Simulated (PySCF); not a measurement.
Species: 3-hydroxypyridine, C5H5NO.
Numbering: `[OH:1][c:2]1[cH:3][cH:4][cH:5][n:6][cH:7]1` (hydrogens: H8 on O1; H9 on C3; H10 on C4; H11 on C5; H12 on C7)

Level: wB97X-D/pcSseg-2 in PySCF, non-relativistic, on one gas-phase PBE0-D3(BJ)/def2-TZVP geometry that isn't relaxed in the solvent. The solvent is an IEF-PCM continuum (cavity from Bondi-type radii × 1.2). Specific hydrogen bonds and non-electrostatic terms are outside this model.

Gas phase at wB97X-D/pcSseg-2: HOMO -8.73 eV, LUMO 0.89 eV, dipole 1.30 D.

Problem. What does the continuum do to the energy, the frontier levels and the dipole at wB97X-D/pcSseg-2 in chloroform?

Solution. 
```csv
solvent,ε,E(solvent) − E(gas) (kcal/mol),polarisation term (kcal/mol),distortion of the solute (kcal/mol),HOMO (eV),LUMO (eV),dipole (D)
chloroform,4.711,-5.58,-6.24,0.66,-8.68,0.90,1.71
```

Polarisation term: ½ Σ q·V over the induced surface charges. Distortion: the rise of the solute's own energy as its density leaves the gas-phase optimum.

Problem. Which radius a makes the point-dipole formula ΔE = −[(ε − 1)/(2ε + 1)]·μ²/a³ give the value in chloroform, with the gas-phase dipole?

Solution. μ = 0.511 au and |ΔE| = 0.00889 Eh give a = 1.16 Å; the farthest nucleus lies 2.86 Å from the centroid of the nuclei, so such a sphere wouldn't even hold the nuclei. The formula assumes a rigid point dipole at the centre of a sphere.

The values belong to the conformer `[OH:1][c:2]1[cH:3][cH:4][cH:5][n:6][cH:7]1`: H–O1–C2–C3 180°.

Note: wB97X-D ran without an empirical dispersion term, which enters the total energy and its gradient alone.

Timing: of two timed runs behind this (wB97X-D/pcSseg-2 NMR shielding; inputs of 12 atoms), the shorter needed 60 s of wall time and the longer 62 s, on one thread of Arm Neoverse V1. The hosts were shared, so the times are rough.
